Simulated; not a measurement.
closo-1,2-C2B6 (C2H8B6), relaxed as a singlet with RKS PBE-D4/def2-SVP, starting from the GFN2-xTB geometry. Force threshold 0.02 eV/Å.

Start:

```tsv
atom	x (Å)	y (Å)	z (Å)
C1	-0.0881	-1.2217	0.5748
C2	-0.9291	-0.8134	-0.5513
B3	0.0193	1.4465	0.5142
B4	1.1476	0.8653	-0.5417
B5	-1.0350	0.1931	0.8365
B6	0.7619	-0.7287	-0.8400
B7	0.8838	-0.0611	0.9883
B8	-0.5902	0.6584	-0.9857
H9	-0.1947	-2.2086	1.0012
H10	-1.6595	-1.4966	-0.9595
H11	-0.0331	2.5336	0.9510
H12	2.0486	1.4639	-0.9944
H13	-1.9926	0.0640	1.5031
H14	1.2215	-1.5866	-1.4965
H15	1.6248	-0.2378	1.8806
H16	-1.1851	1.1298	-1.8805
```

| step | energy (eV) | largest force component (eV/Å) | SCF passes |
| --- | --- | --- | --- |
| 1 | -6248.9831 | 0.933 | 19 |
| 2 | -6249.1193 | 0.325 | 20 |
| 3 | -6249.1473 | 0.136 | 20 |
| 4 | -6249.1528 | 0.070 | 20 |
| 5 | -6249.1548 | 0.023 | 20 |
| 6 | -6249.1548 | 0.004 | 13 |

Force components are those of the run's own axes.

End:

```xyz
16

C    -0.113   -1.256    0.569
C    -0.945   -0.850   -0.546
B     0.044    1.486    0.508
B     1.161    0.913   -0.535
B    -1.023    0.186    0.832
B     0.752   -0.725   -0.826
B     0.870   -0.068    0.969
B    -0.582    0.640   -0.976
H    -0.184   -2.245    1.036
H    -1.700   -1.505   -0.995
H    -0.089    2.578    1.005
H     2.112    1.449   -1.049
H    -2.000    0.116    1.535
H     1.273   -1.562   -1.519
H     1.626   -0.268    1.890
H    -1.202    1.112   -1.899
```

By distances, no bond broke or formed. The bond that changes most is B4–B6, from 1.67 to 1.71 Å (atoms count from 1).

No frequencies were taken in this run, so the end may be a saddle point.

It took 30 s on 4 threads of Intel Xeon on a shared host.
